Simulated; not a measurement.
Consider the ligand exchange at the Sn–C bond: `C[C](=N)[SnH3]` + `CCN` → `CC[NH][SnH3]` + `CC=N`.

Calculated with an electronic-structure code (gas phase, PBE0-D4/def2-TZVP geometries, no zero-point term in ΔE). CCSD(T)/CBS is the MP2 limit (def2-TZVPP, def2-QZVPP) plus CCSD(T) − MP2 in def2-TZVPP, frozen cores. Functionals use def2-TZVPP. def2 core potentials past Kr. For Sn outer-core shells are correlated without core-valence functions, which leaves a few kJ/mol of doubt a bond. Each species was taken in one conformer, which may not be the lowest.

```json
{"species": "`C[C](=N)[SnH3]`", "r2SCAN energy (Eh)": "-349.47637"}
{"species": "`CCN`", "r2SCAN energy (Eh)": "-135.14136"}
{"species": "`CC[NH][SnH3]`", "r2SCAN energy (Eh)": "-350.69912"}
{"species": "`CC=N`", "r2SCAN energy (Eh)": "-133.92203"}
```

(1) Work out ΔE.

Largest T1 diagnostic among the species: 0.014.

## Answers

(1) ΔE = (-350.69912) + (-133.92203) − (-349.47637) − (-135.14136) = -0.00342 Eh = -2.1 kcal/mol. CCSD(T)/CBS gives -3.3 kcal/mol.

From PBE to PBE0 (25 % exact exchange), in def2-TZVPP and without D4, ΔE moves by −0.9 kcal/mol. In def2-TZVPP, CCSD(T) changes the Hartree–Fock value by +2.5 kcal/mol (the triples alone add +0.4 kcal/mol) and MP2 changes it by +2.3 kcal/mol.

Wall-clock times of runs on species here (8 to 13 atoms): PBE0-D4/def2-TZVPP single point (4 runs), 1.1 to 3.5 s each; CCSD(T)/def2-TZVPP single point (4 runs), 12 s to 5.7 min each. They ran on 2 to 4 threads of Arm Neoverse V2 (where recorded). Some hosts were shared with other jobs. The program was a development build.
